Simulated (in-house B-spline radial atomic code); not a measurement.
# Ionising Rf6+ with different functionals

Computed with a B-spline radial code for spherical atoms: four-component Dirac-Coulomb Hamiltonian, Fermi nucleus of rms radius 5.95324 fm, spin-restricted, spherical fractional occupations for the functionals, and exact exchange of hybrids averaged over the configuration. The ionisation energy is the difference of two self-consistent energies, [Rn] 5f12 → [Rn] 5f11, without Breit or QED terms; ε is the level of the shell that loses the electron (mean over j). The electron is taken from both j subshells in proportion to 2j + 1, so the result is a j average, not the step between ground levels.

| method | rung | ΔSCF (eV) | -ε(5f) (eV) |
| --- | --- | --- | --- |
| PBE0 | global hybrid | ? | ? |
| BHandHLYP | global hybrid | 104.77 | 101.02 |
| wB97X | range-separated hybrid | 105.11 | 100.37 |
| HSE06 | range-separated hybrid | ? | ? |

Question: What does HSE06 give?

Answer: ΔSCF 105.26 eV, and -ε(5f) = 97.69 eV.

Question: What does PBE0 give?

Answer: ΔSCF 105.30 eV, and -ε(5f) = 98.15 eV.

Question: Among the functionals, which spreads more, the ΔSCF values or the orbital energies?

Answer: The orbital energies: ΔSCF values span about 0.53 eV and the orbital energies 3.32 eV; here energy differences depend much less on the functional than eigenvalues do.

Question: How do they compare with the NIST value?

Answer: NIST lists 102 eV ± 2 (tabulated theory, ground level to ground level). Errors run from +2.77 to +3.30 eV; all lie within about twice that uncertainty, so the table can't rank the methods.

Time and hardware: 4 timed runs behind this needed 5 to 20 s of wall time each, on one thread (processor not recorded).
